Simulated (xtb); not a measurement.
Te(OH)(NMe2) (C2H7NOTe), SMILES CN(C)[Te]O. All values are semi-empirical tight-binding results from xtb (GFN2-xTB unless named), good for trends rather than for accurate numbers. Geometry: GFN2-xTB. This is a generated structure with no PubChem entry under its InChIKey; it may be hypothetical. One conformer was computed; it need not be the lowest.

Optimised geometry:

Bond lengths (Å): Te1–O2 1.986, Te1–N4 2.044, O2–H3 0.959, N4–C5 1.444, N4–C6 1.445, C5–H7 1.093, C5–H8 1.097, C5–H9 1.089, C6–H10 1.097, C6–H11 1.093, C6–H12 1.088. Angles (°): O2–Te1–N4 91.1, Te1–O2–H3 110.6, Te1–N4–C5 115.9, Te1–N4–C6 115.6, C5–N4–C6 111.6, N4–C5–H7 108.6, N4–C5–H8 113.1, N4–C5–H9 109.5, H7–C5–H8 107.9, H7–C5–H9 108.8, H8–C5–H9 109.0, N4–C6–H10 113.1, N4–C6–H11 108.7, N4–C6–H12 108.8, H10–C6–H11 108.1, H10–C6–H12 109.4, H11–C6–H12 108.6.

Q: Estimate the properties. (An estimate is asked for; the answer gives what the named calculation found.)

A: 
```
Quantity                                        Result
--------------------------------------  --------------
orbital gap                                    3.65 eV
zero-point energy                        57.9 kcal/mol
G − E(el) at 298.15 K (modified RRHO)    37.2 kcal/mol
static polarisability (D4 model)            80.4 bohr³
solvation energy, GFN2-xTB/ALPB(water)   -6.5 kcal/mol
solvation energy, GFN2-xTB/ALPB(dmf)    -10.0 kcal/mol
```

Q: Give the atomic charges and the Wiberg bond orders between heavy atoms. (Estimate from the structure and the level; the computed values follow.)

A: charges (e) Te1 0.18, O2 -0.44, H3 0.31, N4 -0.20, C5 -0.02, C6 -0.02, H7 0.04, H8 0.01, H9 0.04, H10 0.01, H11 0.04, H12 0.05. Bond orders Te1–O2 1.21, Te1–N4 1.10, N4–C5 1.03, N4–C6 1.03.
